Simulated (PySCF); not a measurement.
CaF2 (SMILES [F][Ca][F]), singlet, at a GFN2-xTB geometry (such geometries of metal compounds can be far from the true shape); PySCF with PBE0/6-311G**.

A correct input:

PySCF was given this input:
```python
from pyscf import gto, scf, dft

mol = gto.Mole()
mol.atom = '''
    Ca    0.48463727   -0.07969732   -0.18176975
    F    -0.72534756    1.23563849   -0.79918929
    F    -0.35162414   -1.05853334    1.20312207
'''
mol.basis = '6-311g**'
mol.verbose = 4
mol.build()

mf = dft.RKS(mol)
mf.xc = 'pbe0'
mf.kernel()
```

It converges to -877.08599 Eh.

Edit:
```diff
+F    -0.72534756    1.23563849   -0.79918929
```

### Question
What does the program do after this edit?

### Answer
The line of atom 2 was pasted twice. The program stops before any SCF cycle: `RuntimeError: Electron number 47 and spin 0 are not consistent`.

Edit:
```diff
 mol.atom = '''
-    Ca    0.48463727   -0.07969732   -0.18176975
-    F    -0.72534756    1.23563849   -0.79918929
-    F    -0.35162414   -1.05853334    1.20312207
+Ca    0.91583171   -0.15060611   -0.34349505
+F    -1.37070823    2.33501834   -1.51024888
+F    -0.66447332   -2.00033811    2.27357121
 '''
```

### Question
What does the program do after this edit?

### Answer
Coordinates in bohr were typed where the program reads ångström. The run ends without an error, but with the wrong result: -876.78347 Eh against -877.08599 Eh for the correct input (189.8 kcal/mol). Signs: nuclear repulsion 60.71 Eh in place of 114.72 Eh.

Edit:
```diff
 mf.xc = 'pbe0'
+mf.disp = 'd3-bj'
 mf.kernel()
```

### Question
What does the program do after this edit?

### Answer
The dispersion key is misspelt. The program stops before any SCF cycle: `ValueError: Unknown dispersion version d3-bj.`.

Edit:
```diff
-    F    -0.72534756    1.23563849   -0.79918929
+F    -0,72534756    1.23563849   -0.79918929
```

### Question
Predict the outcome of the edited job.

### Answer
A coordinate of atom 2 has a decimal comma. The run doesn't converge: `SCF not converged.`.
